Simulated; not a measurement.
Question: Isoelectronic series with 37 electrons, each ion in its NIST ground configuration. Method: Dirac Kohn-Sham, PBE, spin-unpolarised, spherical densities, finite nucleus; open shells fill j = l - 1/2 first; Fermi nuclear charge, rms radius of each element as measured or else 0.836 A^(1/3) + 0.57 fm; computed with a radial shooting solver on a logarithmic mesh with Libxc functionals. Total energies (hartree) and mean radii <r> (bohr) (* marks an orbital that is empty in some or all of the ions):

ion,configuration,E (hartree),4f5/2*,4d5/2*,4d3/2,4p3/2,4p1/2,4s1/2
Tl44+,[Kr] 4d1,-18994.4999,0.3347,0.3662,0.3599,0.3726,0.3500,0.3541
Pb45+,[Kr] 4d1,-19553.7963,0.3282,0.3597,0.3534,0.3662,0.3434,0.3476
Bi46+,[Kr] 4d1,-20123.3239,0.3219,0.3534,0.3470,0.3600,0.3370,0.3413
Po47+,[Kr] 4d1,-20703.1797,0.3159,0.3473,0.3409,0.3540,0.3308,0.3352
At48+,[Kr] 4d1,-21293.7061,0.3102,0.3414,0.3349,0.3482,0.3247,0.3293
Rn49+,[Kr] 4d1,-21894.5032,0.3046,0.3357,0.3292,0.3425,0.3188,0.3235
Fr50+,[Kr] 4d1,-22506.5117,0.2992,0.3302,0.3236,0.3371,0.3131,0.3179
Ra51+,[Kr] 4d1,-23129.5014,0.2940,0.3249,0.3183,0.3318,0.3076,0.3124
Ac52+,[Kr] 4d1,-23763.9746,0.2890,0.3197,0.3131,0.3267,0.3022,0.3071
Th53+,[Kr] 4d1,-24409.3019,0.2842,0.3147,0.3080,0.3217,0.2969,0.3019
Pa54+,[Kr] 4d1,-25067.0005,0.2795,0.3099,0.3031,0.3168,0.2918,0.2969
U55+,[Kr] 4d1,-25735.5346,0.2750,0.3052,0.2984,0.3121,0.2868,0.2919
Pu57+,[Kr] 4d1,-27110.1400,0.2664,0.2962,0.2893,0.3031,0.2772,0.2824
Am58+,[Kr] 4d1,-27816.1766,0.2622,0.2919,0.2849,0.2987,0.2725,0.2778
Cm59+,[Kr] 4d1,-28535.6669,0.2582,0.2877,0.2807,0.2945,0.2680,0.2734
Bk60+,[Kr] 4d1,-29267.7136,0.2544,0.2837,0.2765,0.2904,0.2636,0.2690
Cf61+,[Kr] 4d1,-30012.9136,0.2506,0.2797,0.2725,0.2864,0.2592,0.2647
Es62+,[Kr] 4d1,-30771.9303,0.2470,0.2759,0.2686,0.2825,0.2550,0.2605
Fm63+,[Kr] 4d1,-31544.6607,0.2434,0.2721,0.2648,0.2786,0.2508,0.2564
Md64+,[Kr] 4d1,-32331.9413,0.2400,0.2685,0.2611,0.2749,0.2468,0.2523

Estimate the row of Np56+ ([Kr] 4d1).

Answer: E (hartree) -26417.3433; 4f5/2* 0.2706; 4d5/2* 0.3006; 4d3/2 0.2937; 4p3/2 0.3075; 4p1/2 0.2819; 4s1/2 0.2871.

Run times: 21 timed runs behind this took 0.09 to 0.1 s of wall time each (median 0.09 s), on one thread (processor not recorded).
